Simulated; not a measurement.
Computed with an electronic-structure code on PBE0-D4/def2-TZVP structures; ΔE is electronic, products minus reactants. CCSD(T)/CBS is the MP2 limit (def2-TZVPP, def2-QZVPP) plus CCSD(T) − MP2 in def2-TZVPP, frozen cores. This one scheme is used for every species. Functionals use def2-TZVPP. B3LYP here is the variant with VWN-RPA as its local correlation; programs differ in this. For Se outer-core shells are correlated without core-valence functions, which leaves a few kJ/mol of doubt a bond. Scalar relativity is left out up to krypton. Each species was taken in one conformer, which may not be the lowest.

`[AlH2]/[N]=C\[SeH]` + NH₃ → `[NH2][AlH2]` + `N=C[SeH]`  (ligand exchange at the Al–N bond)

```tsv
level	ΔE (kJ/mol)
BLYP-D4	9.8
ωB97X-V	-3.4
PBE-QIDH	0.7
BLYP	6.3
B3LYP	3.7
r2SCAN0	2.6
CCSD/def2-TZVPP	-3.0
HF/CBS(def2)	-4.0
```

Q: What does CCSD(T)/CBS give? (An estimate is asked.)

A: Computed: -0.7 kJ/mol. The listed levels differ from it by 10.5, -2.7, 1.4, 7.0, 4.4, 3.3, -2.3, -3.3 kJ/mol.

Largest T1 diagnostic among the species: 0.013.

The D4 term adds +3.2 kJ/mol with B3LYP and +2.0 kJ/mol with PBE0; it sums over pairs of atoms, weighted by their polarisabilities, and B3LYP, whose exchange is more repulsive, gets the larger term. From PBE to PBE0 (25 % exact exchange), in def2-TZVPP and without D4, ΔE moves by −3.2 kJ/mol. Leaving LDA and LC-ωPBE aside and taking each functional with its dispersion term where it has one, the values spread over 13.3 kJ/mol, from ωB97X-V to BLYP-D4.

CCSD(T)/CBS has its own doubt, a few kJ/mol and more with outer-core shells, so smaller differences from it don't rank the levels.

Wall times of runs on species here (4 to 8 atoms): BLYP-D4/def2-TZVPP single point (4 runs), 0.46 to 3.1 s each; wB97X-V/def2-TZVPP single point (4 runs), 1.9 to 12 s each; CCSD(T)/def2-TZVPP single point (4 runs), 1.6 s to 2.3 min each; PBE0-D4/def2-TZVP vibrational analysis (4 runs), 7.5 s to 3 min each. They ran on 2 threads of AMD EPYC 7R13 or Arm Neoverse V2 (where recorded). Some hosts were shared, so the times are rough. The program was a development build.
